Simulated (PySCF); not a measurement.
# What settings do to a single point of [BiF]2+

The sound run of [BiF]2+ (singlet) uses PySCF 2.14.0, RKS PBE0, Bi def2-SVP with ECP60, F def2-SVP; non-relativistic Hamiltonian with scalar-relativistic core potentials where named; density fitting; no spin-orbit coupling, grid (50, 194), threshold 1e-8 Eh and 55 cycles, at the relaxed geometry:

```xyz
2

Bi    0.0000    0.0000   -0.1518
F     0.0000    0.0000    1.7858
```

There Bi1 has a Mulliken charge of 2.21 e and the dipole about the centre of mass is 3.09 D. Each run below changes one thing and starts from free metal ions and neutral atoms unless it says otherwise; with 55 cycles, smearing, a level shift and second-order steps follow where DIIS fails, and their cycles count. Energy shifts count from the sound run.

| change | outcome | cycles | energy shift (eV) | largest force component (eV/Å) | charge on Bi1 (e) | dipole about the centre of mass (D) |
| --- | --- | --- | --- | --- | --- | --- |
| spin (2S) set to 1, limit 98 cycles | refused | – | – | – | – | – |

Problem. One further run converged with energy shift (eV) 0.27, largest force component (eV/Å) 5.16, charge on Bi1 (e) 2.22, dipole about the centre of mass (D) 2.68. Which change was it?
A. all coordinates × 0.94
B. start from the bare core Hamiltonian, limit 69 cycles
C. threshold 1e-06

Solution. A.

Problem. And the other changes listed?

Solution. 
```json
{"change": "threshold 1e-06", "outcome": "converged", "cycles": "9", "energy shift (eV)": "0.0000", "largest force component (eV/Å)": "0.00", "charge on Bi1 (e)": "2.21", "dipole about the centre of mass (D)": "3.09"}
{"change": "start from the bare core Hamiltonian, limit 69 cycles", "outcome": "converged", "cycles": "13", "energy shift (eV)": "0.0000", "largest force component (eV/Å)": "0.00", "charge on Bi1 (e)": "2.21", "dipole about the centre of mass (D)": "3.09"}
```

Forces carry noise of the integration grid, about 0.01 to 0.03 eV/Å.

Run times: 5 of the runs behind this (PySCF; inputs of 2 atoms) took 0.5 to 1.9 s of wall time each (median 0.6 s), on 2 threads of AMD EPYC 7R43 (Zen 3). The hosts were shared, so the times are rough.
